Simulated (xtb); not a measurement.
The xtb input:
```
$ xtb mol.xyz --gfn 2 --chrg 1 --uhf 1 --json

# file mol.xyz
4

Sb    -0.00424655    -0.01061037     0.90041461
Br     0.54273096    -2.14698769    -0.46015488
Br     1.59562012     1.54932591    -0.41163234
Br    -2.13216325     0.61312260    -0.44024549
```

Task: What does this run give for the partial charges in atom order, total energy?

Result: 
- partial charges in atom order: Sb1 0.60, Br2 0.13, Br3 0.13, Br4 0.13
- total energy: -14.0810 Eh
